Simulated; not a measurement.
B3LYP has the VWN-RPA correlation part, as in Gaussian. 

Cartesian coordinates (Å):
```xyz
36

B     -4.8446     0.0224     0.4538
B     -4.1807     1.4503     0.2312
B     -3.3495     2.8918     0.2313
B     -2.4463     4.1817     0.4543
B     -4.1403    -1.4059     0.3136
B     -3.3191     0.0109    -0.1507
B     -2.5252     1.4562    -0.4432
B     -1.6720     2.8672    -0.1502
B     -0.8573     4.2876     0.3144
B     -3.2941    -2.8624     0.3775
B     -2.4915    -1.4441    -0.2588
B     -1.6583     0.0041    -0.5959
B     -0.8341     1.4333    -0.5954
B      0.0018     2.8799    -0.2583
B      0.8272     4.2849     0.3788
B     -2.3969    -4.1581     0.5843
B     -1.6637    -2.8851    -0.1747
B     -0.8514    -1.4754    -0.6817
B      0.8505     1.4761    -0.6810
B      1.6636     2.8851    -0.1733
B      2.3980     4.1573     0.5859
B     -0.8268    -4.2867     0.3714
B     -0.0025    -2.8847    -0.2749
B      0.8328    -1.4323    -0.5917
B      1.6569    -0.0031    -0.5914
B      2.4954     1.4473    -0.2740
B      3.2958     2.8628     0.3730
B      0.8571    -4.2908     0.3034
B      1.6713    -2.8686    -0.1555
B      2.5207    -1.4535    -0.4295
B      3.3200    -0.0095    -0.1547
B      4.1428     1.4074     0.3048
B      2.4457    -4.1830     0.4484
B      3.3487    -2.8921     0.2295
B      4.1805    -1.4496     0.2299
B      4.8453    -0.0215     0.4495
```
Charge -1, spin multiplicity 2.

### Question
Give the highest occupied spin orbital and total energy at the level B3LYP-D3(BJ)/def2-SVPD // PBE0-D3(BJ)/def2-SVP.

### Answer

```
Quantity                             Result
-----------------------------  ------------
highest occupied spin orbital      -1.94 eV
total energy                   -893.9730 Ha
```
